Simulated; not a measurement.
Ideal-gas functions of CH3BF2O (`FBOCF`) at 600 K and 1 bar, from a frequency run at PBE0-D4/def2-TZVP.

Molar mass 79.84 g/mol, point group C1 (symmetry number 1), electronic degeneracy 1, moments of inertia 25.276, 210.906, 218.099 u Å². Harmonic wavenumbers (cm⁻¹, unscaled): 80, 149, 289, 446, 603, 922, 1056, 1097, 1108, 1166, 1255, 1316, 1421, 1481, 1532, 2640, 3055, 3132.

Use S(trans) = R[1.5 ln M + 2.5 ln T − 1.1517]; rotational temperatures θ = 24.2544 K / I; S(rot) = R[ln(√π/σ · √(T³/θAθBθC)) + 1.5]; for each mode x = 1.438777 ν̃/T, S = R[x/(eˣ − 1) − ln(1 − e⁻ˣ)] and H = RT x/(eˣ − 1); 1 cm⁻¹ = 0.0119627 kJ/mol; R = 8.31446 J/(mol·K).

By hand: the entropy, in J/(mol·K).

Translation 178.0. Rotation: θ = 0.9596, 0.115, 0.1112 K, giving 115.3. Vibration, mode by mode: 22.06, 16.92, 11.53, 8.14, 5.94, 3.23, 2.51, 2.32, 2.27, 2.04, 1.72, 1.53, 1.25, 1.11, 1.01, 0.11, 0.05, 0.04, in all 83.8. Electronic 0.0. Sum 377.1 J/(mol·K).

By hand: H − E and G − E in kJ/mol, counted from the electronic energy.

Zero-point energy ½ × 22748 × 0.0119627 = 136.1; thermal vibration 25.7; translation, rotation and pV give 4 RT = 20.0. H − E = 181.8 kJ/mol, and G − E = 181.8 − 600 × 377.1/1000 = -44.5 kJ/mol.

Vibration gives 22 % of the entropy, 39.0 J/(mol·K) of it from the modes under 150 cm⁻¹: soft modes count most, and the harmonic formula is weakest for them. The sum counts one conformer and one mirror image; others add a mixing term.

Wall times of runs on this molecule (8 atoms): PBE0-D4/def2-TZVP relaxation, 43 s; PBE0-D4/def2-TZVP vibrational analysis, 2.9 min. They ran on 2 threads of Arm Neoverse N1. The hosts were shared, and the program was a development build.
